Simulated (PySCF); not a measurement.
Geometry:
| atom | x (Å) | y (Å) | z (Å) |
| --- | --- | --- | --- |
| Cu1 | 0.021 | -0.008 | -1.339 |
| C2 | 0.021 | -0.012 | 0.515 |
| N3 | 0.011 | -0.011 | 1.682 |
| C4 | -0.001 | -0.010 | 3.087 |
| H5 | -0.538 | 0.875 | 3.458 |
| H6 | 1.029 | 0.008 | 3.472 |
| H7 | -0.506 | -0.914 | 3.459 |
| C8 | 0.015 | -0.005 | -3.265 |
| H9 | -1.009 | -0.013 | -3.679 |
| H10 | 0.536 | -0.886 | -3.682 |
| H11 | 0.519 | 0.889 | -3.677 |

No relativistic terms, a single conformation, averaged over atoms made equivalent by symmetry, fast rotation or ring inversion, isolated molecule. GIAO B3LYP/pcSseg-1 (pcSseg-2 on Cu) shieldings; geometry: PBE0-D3(BJ)/def2-SVP; PySCF.

References, each an isolated molecule treated in the same way: 13C (179.24 ppm), 1H (31.38 ppm) vs TMS; 15N (263.54 ppm) against NH3.

```json
{"atoms": "N3", "nucleus": "15N", "count": "1", "δ (ppm)": "158.0"}
{"atoms": "H9/H10/H11", "nucleus": "1H", "count": "3", "δ (ppm)": "?"}
{"atoms": "C2", "nucleus": "13C", "count": "1", "δ (ppm)": "143.5"}
{"atoms": "C8", "nucleus": "13C", "count": "1", "δ (ppm)": "?"}
{"atoms": "C4", "nucleus": "13C", "count": "1", "δ (ppm)": "25.7"}
{"atoms": "H5/H6/H7", "nucleus": "1H", "count": "3", "δ (ppm)": "3.19"}
```

Problem. Fill in the missing shifts.

Solution. 
- C8: -18.6 ppm, carbon bonded to Cu, 3 H
- H9/H10/H11: -1.03 ppm, hydrogen on a carbon bonded to Cu

Shifts are as computed, not scaled to solution data. Of 1309 compounds with measured shifts, 239 miss one by over three times the rms of a fit or turn the order of signals round; such compounds aren't used in these exercises. Experimental scales use liquid or dissolved standards, which lie at an offset from isolated NH3 (liquid NH3: subtract about 20 ppm). Unscaled 15N shifts of sp2 nitrogen come out 20 to 40 ppm too high even then.

The B3LYP/pcSseg-1 Cu:pcSseg-2 NMR shielding run behind this (11 atoms in its input) took 19 s of wall time on one thread of Arm Neoverse V2, with a peak memory of 1.1 GiB. The host was shared, so the time is rough.
